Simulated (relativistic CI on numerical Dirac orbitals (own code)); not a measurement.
## Electric-dipole transitions in Cm3+

Method of calculation: Dirac-Coulomb-Breit CI, KLI orbitals optimised for each configuration, model QED (radiative potential, 1s self-energy scaled to tabulated hydrogen-like ionisation energies), valence Slater integrals scaled by 0.85, P86 correlation energy added to each configuration (own radial code, finite nucleus).

Configurations in the expansion (outside the closed core [Xe] 4f14 5d10 6s2): 5f7.6p6, 5f6.6p6.6d, 5f6.6p6.7s, 5f6.6p6.7p, 5f9.6p4, 5f6.6p6.8s, 5f6.6p6.9s. Levels of other configurations are missing.

```csv
λ vac (nm),Lower,Upper,A (s⁻¹),gf,Branching (%)
134.94,5f7.6p6 8S°_7/2 [1],5f6.6p6.6d 8P_9/2 [235],8.01e+08,2.19e+00,99.5
136.11,5f7.6p6 8S°_7/2 [1],5f6.6p6.6d 6P_7/2 [230],2.22e+08,4.94e-01,90.7
138.14,5f7.6p6 8S°_7/2 [1],5f6.6p6.6d 8P_7/2 [219],5.68e+08,1.30e+00,98.2
141.26,5f7.6p6 8S°_7/2 [1],5f6.6p6.6d 8P_5/2 [211],5.77e+08,1.04e+00,99.5
143.95,5f7.6p6 4D°_7/2 [2],5f6.6p6.6d 6G_9/2 [399],1.09e+08,3.38e-01,79.5
144.34,5f7.6p6 8S°_7/2 [1],5f6.6p6.6d 6P_5/2 [195],1.62e+08,3.03e-01,87.7
146.28,5f7.6p6 4D°_7/2 [2],5f6.6p6.6d 6G_9/2 [387],7.12e+07,2.29e-01,84.0
146.81,5f7.6p6 4D°_7/2 [2],5f6.6p6.6d 4F_5/2 [385],8.85e+07,1.72e-01,83.5
148.27,5f7.6p6 4D°_7/2 [2],5f6.6p6.6d 6H_9/2 [374],4.10e+07,1.35e-01,75.1
152.06,5f7.6p6 6P°_5/2 [3],5f6.6p6.6d 6P_3/2 [392],4.51e+07,6.26e-02,79.4
152.53,5f7.6p6 4D°_7/2 [2],5f6.6p6.6d 6G_7/2 [344],2.85e+07,7.95e-02,50.2
153.71,5f7.6p6 4D°_7/2 [2],5f6.6p6.6d 6H_5/2 [334],2.43e+07,5.16e-02,51.8
154.32,5f7.6p6 4D°_7/2 [2],5f6.6p6.6d 6I_9/2 [332],2.02e+07,7.22e-02,59.2
155.70,5f7.6p6 4D°_7/2 [2],5f6.6p6.6d 6G_9/2 [326],4.75e+07,1.73e-01,59.5
158.31,5f7.6p6 4D°_7/2 [2],5f6.6p6.6d 6G_9/2 [313],4.05e+07,1.52e-01,60.1
158.37,5f7.6p6 4D°_7/2 [2],5f6.6p6.6d 6G_5/2 [311],1.76e+07,3.97e-02,61.0
160.31,5f7.6p6 6I°_7/2 [4],5f6.6p6.6d 6K_9/2 [354],2.12e+07,8.17e-02,54.9
160.56,5f7.6p6 6I°_9/2 [6],5f6.6p6.6d 6K_11/2 [382],6.86e+07,3.18e-01,89.2
161.23,5f7.6p6 6I°_9/2 [6],5f6.6p6.6d 6K_11/2 [377],2.03e+07,9.50e-02,63.6
161.56,5f7.6p6 6I°_11/2 [8],5f6.6p6.6d 6K_13/2 [397],6.07e+07,3.32e-01,74.4
163.02,5f7.6p6 6I°_17/2 [7],5f6.6p6.6d 6L_19/2 [389],2.54e+07,2.03e-01,87.6
163.84,5f7.6p6 6I°_13/2 [9],5f6.6p6.6d 6K_13/2 [397],1.25e+07,7.03e-02,15.3
163.94,5f7.6p6 6P°_5/2 [3],5f6.6p6.6d 6D_3/2 [321],3.56e+07,5.74e-02,76.9
164.49,5f7.6p6 6I°_11/2 [8],5f6.6p6.6d 6K_13/2 [386],1.44e+07,8.16e-02,62.4
164.78,5f7.6p6 6I°_9/2 [6],5f6.6p6.7s 8F_11/2 [353],1.95e+07,9.52e-02,80.8
166.47,5f7.6p6 6I°_7/2 [4],5f6.6p6.6d 6G_9/2 [326],2.16e+07,8.97e-02,27.1
167.98,5f7.6p6 6P°_3/2 [5],5f6.6p6.6d 6D_1/2 [330],6.42e+07,5.43e-02,79.7
169.02,5f7.6p6 6I°_15/2 [10],5f6.6p6.6d 6L_17/2 [378],1.29e+07,9.97e-02,72.5
169.45,5f7.6p6 6I°_7/2 [4],5f6.6p6.6d 6G_9/2 [313],1.96e+07,8.42e-02,29.0
198.24,5f7.6p6 4D°_7/2 [2],5f6.6p6.6d 6P_5/2 [195],1.44e+07,5.08e-02,7.8
```

Terms are leading LS components. Brackets give the number of a level in order of energy, since labels repeat. The list gives strong lines, with weight on those to low levels, without lines whose two gauges differ by over a factor of 2.5, among the lowest 400 of 9333 levels, so that lines to higher ones, which can be the strongest, are missing, and without lines across small gaps between configurations, and without 38 lines that miss the measured interval by over 3.5 %, start from a term whose rates miss tabulated ones by over 60 %, have gauges far apart or, lacking measured levels, span too small a gap for the errors found; lines with a level outside our table were not tested and can miss by more. Levels whose partners in the same complex of configurations lie outside the list can be far off, and so can their lines. Rates are taken at the computed energies, electric ones in the length gauge.

Correlation outside the listed configurations is missing or only estimated: errors of thousands of cm⁻¹ between configurations and terms are usual at this charge. Rates and lifetimes follow the computed energies and can be off by large factors. The fine structure of a lone outer electron comes out too small, for d and f at times inverted, and misplaced configurations move strength between like terms.

LS names give the leading component of a level, which can be under half, so a name can repeat, a term be missing and a line seem to break the LS rules.

Timing: the run behind this needed 21 s (wall time) on one thread (processor not recorded).
